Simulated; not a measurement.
Reactions of C2H7NO2, SMILES `NCOCO`.

Computed with an electronic-structure code on PBE0-D4/def2-TZVP structures; ΔE is electronic, products minus reactants. CCSD(T)/CBS adds triple-zeta CCSD(T) − MP2 to the extrapolated MP2 energy (def2 sets, frozen cores). This one scheme is used for every species, atoms too. DFT in def2-TZVPP. No spin–orbit coupling; open shells (•) take unrestricted orbitals. Spin–orbit coupling would lower the free atoms: a little for C, O. For Se outer-core shells are correlated without core-valence functions, so the limit isn't a true one: a few kJ/mol of doubt a bond, and 10 to 20 or more in all where bonds break to atoms. Scalar relativity is left out up to krypton. One conformer a species, not always the lowest.

```tsv
reaction	PBE-D4 (kJ/mol)	ωB97X-V (kJ/mol)	r2SCAN-D4 (kJ/mol)	CCSD(T)/CBS(def2) (kJ/mol)
`NCOCO` + H₂ → `COCO` + NH₃	-78	-80	-80	-84
`NCOCO` + `BS` → `BSCN` + `OCO`	-25	-17	-20	-24
`NCOCO` + H–F → `NCOCF` + H₂O	-26	-27	-29	-21
`NCOCO` → 2 C• + 7 H• + N• + 2 O•	4620	4504	4487	4497
`NCOCO` + H₂ → `COCN` + H₂O	-80	-80	-80	-88
`NCOCO` + H₂O → `OCOCO` + NH₃	-9	-11	-12	-6
`NCOCO` + H₂Se → `NC[SeH]` + `OCO`	-20	-12	-15	-21
```

Largest T1 diagnostic: 0.015, for `BS`.

Wall times of runs on species here (2 to 12 atoms): PBE0-D4/def2-TZVPP single point (14 runs), 0.05 to 3.4 s each; PBE0-D4/def2-TZVP relaxation (14 runs), 0.15 to 71 s each. They ran on 2 to 4 threads of various AMD EPYC, Arm Neoverse and Intel Xeon processors (where recorded). Some hosts were shared, so the times are rough. The program was a development build.
